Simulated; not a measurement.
Reactions of `[SiH3]C[SiH2]Cl`.

Computed with an electronic-structure code on PBE0-D4/def2-TZVP structures; ΔE is electronic, products minus reactants. CCSD(T)/CBS adds triple-zeta CCSD(T) − MP2 to the extrapolated MP2 energy (def2 sets, frozen cores). This one scheme is used for every species. DFT in def2-TZVPP. B3LYP here is the variant with VWN-RPA as its local correlation; programs differ in this. def2 core potentials past Kr. For Ge, Te outer-core shells are correlated without core-valence functions, which leaves a few kJ/mol of doubt a bond. Scalar relativity is left out up to krypton. One conformer a species, not always the lowest.

```csv
reaction,ωB97X-V (eV),MP2/CBS(def2) (eV),B3LYP-D4 (eV)
`[SiH3]C[SiH2]Cl` + `[NH2][GeH3]` → `Cl[SiH2][NH][GeH3]` + `C[SiH3]`,-0.68,-0.71,-0.72
`[SiH3]C[SiH2]Cl` + `[SiH3]S` → `[SiH3]S[SiH2]Cl` + `C[SiH3]`,-0.60,-0.66,-0.63
`[SiH3]C[SiH2]Cl` + `CC[NH][GeH3]` → `CC[N]([GeH3])[SiH2]Cl` + `C[SiH3]`,-0.69,-0.75,-0.74
`[SiH3]C[SiH2]Cl` + `[OH][GeH]` → `[SiH3][O][GeH]` + `C[SiH2]Cl`,-0.92,-0.93,-0.96
`[SiH3]C[SiH2]Cl` + `O=CO` → `O=COC[SiH2]Cl` + SiH₄,1.05,1.21,1.03
`[SiH3]C[SiH2]Cl` + `S[SiH2]Cl` → `Cl[SiH2]S[SiH2]Cl` + `C[SiH3]`,-0.57,-0.65,-0.62
`[SiH3]C[SiH2]Cl` + `O[SiH2][NH][AlH2]` → `[AlH2][NH][SiH2]O[SiH3]` + `C[SiH2]Cl`,-1.06,-1.07,-1.12
`[SiH3]C[SiH2]Cl` + `C1=C[Te]1` → `[SiH3]CC1=C[Te]1` + `[SiH3]Cl`,0.26,0.19,0.19
`[SiH3]C[SiH2]Cl` + `N[SiH2]F` → `F[SiH2]N[SiH3]` + `C[SiH2]Cl`,-0.51,-0.52,-0.53
`[SiH3]C[SiH2]Cl` + `CN[SiH2]F` → `CN([SiH2]F)[SiH2]Cl` + `C[SiH3]`,-0.57,-0.61,-0.60
```

Question: Give the CCSD(T)/CBS values in the same order. (Best estimate.)

Answer: The calculation gave: -0.70, -0.61, -0.72, -0.92, 1.12, -0.59, -1.06, 0.26, -0.51, -0.59 eV.

Largest T1 diagnostic: 0.016, for `O=CO`.

Wall times of runs on species here (4 to 16 atoms): PBE0-D4/def2-TZVPP single point (25 runs), 0.45 to 8 s each on 2 to 4 threads, plus one NVIDIA H100 GPU for 2 of the runs; PBE0-D4/def2-TZVP vibrational analysis (21 runs), 9 s to 4.7 min each on 2 to 4 threads, plus one NVIDIA H100 GPU for 3 of the runs. They ran on various AMD EPYC and Arm Neoverse processors (where recorded). Some hosts and some GPUs were shared, so the times are rough. The program was a development build.
